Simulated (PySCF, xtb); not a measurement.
Ga(H)2(F)(AsH3) (AsFGaH₅), SMILES [AsH3].[F][GaH2] (of its parts, which are bonded in the computed structure), neutral, multiplicity 1.

Harmonic wavenumbers (cm⁻¹) from GFN2-xTB (xtb 6.7.1) at its own minimum, in rising order: 65, 79, 103, 132, 153, 309, 398, 474, 496, 640, 953, 990, 1014, 1674, 1731, 1897, 1964, 2003.

### Question
What does PBE-D3(BJ)/def2-SVP in PySCF give at its own minimum? (The exact figures need the calculation; the answer reports its results.)

### Answer
76, 110, 131, 211, 296, 407, 505, 612, 630, 710, 884, 975, 976, 1918, 1926, 2168, 2214, 2228. Paired by order, the mean absolute difference is 119 cm⁻¹ and the zero-point energies are 21.6 and 24.3 kcal/mol.
